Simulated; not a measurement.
Values are calculated unless marked as measured or tabulated.
Task: These are the eigenvalues of the occupied orbitals of an atom or ion with whole-number occupations (eV). Code: a radial shooting solver on a logarithmic mesh with Libxc functionals. Model: Dirac Kohn-Sham, BLYP, spin-unpolarised, spherical densities, point nucleus.

1s1/2: -125346.9
2s1/2: -23696.20
2p1/2: -22864.68
2p3/2: -18364.55
3s1/2: -6041.570
3p1/2: -5665.177
3p3/2: -4619.406
3d3/2: -4034.151
3d5/2: -3826.099
4s1/2: -1566.952
4p1/2: -1396.088
4p3/2: -1119.004
4d3/2: -850.2770
4d5/2: -799.9280
4f5/2: -446.1676
4f7/2: -432.6867
5s1/2: -351.7608
5p1/2: -283.9038
5p3/2: -215.7321
5d3/2: -117.0133
5d5/2: -106.8910
6s1/2: -51.2716
6p1/2: -31.7164
6p3/2: -21.1637
7s1/2: -4.4850
5f5/2: -3.6625
5f7/2: -2.5253
7p1/2: -1.7627

Which element is it, and in what charge state? The configuration may be excited. Open shells, if any, fill j = l - 1/2 first.

Result: Z = 95, americium, charge 0: Am in [Rn] 5f7 7s1 7p1. The list shows which subshells hold electrons but not how many an open one holds; the 1s level, -4606.4 hartree, gives Z - s = 96.0 by -(Z - s)^2/2, which with screening and relativity narrows Z to a few neighbours, and the depths of the outer levels then fix element, charge and occupations together.

Cost: the run behind this took 0.24 s (wall time) on one thread (processor not recorded).
